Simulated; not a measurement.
Exchange energies: the exact (Fock) value of the Kohn-Sham orbitals and density-functional approximations, in hartree. Species: C2+ [He] 2s2; Am2+ [Rn] 5f7; Sb [Kr] 4d10 5s2 5p3. Method: non-relativistic Kohn-Sham, exchange-only LDA, spin-polarised, spherical densities, point nucleus; computed with a radial shooting solver on a logarithmic mesh with Libxc functionals. Every spin shell is full or empty, so the densities are truly spherical. Functionals are evaluated on that one density, not self-consistently.

| functional | C2+ | Am2+ | Sb |
|---|---|---|---|
| exact | -4.27172 | -454.374 | -163.596 |
| LDA | -3.7238 | -438.41 | -155.73 |
| RPBE | -4.2984 | -453.34 | -163.21 |
| WC | -4.1433 | -451.78 | -162.21 |
| G96 | -4.2658 | -456.56 | -164.17 |
| APBE | -4.2988 | -455.35 | -164.10 |
| SCAN | -4.2585 | -454.45 | -163.87 |
| MS2 | -4.2964 | -451.33 | -162.63 |
| TASK | -4.1552 | -446.67 | -159.96 |

Run times: 3 timed runs behind this took 0.18 to 0.76 s of wall time each, on one thread (processor not recorded).
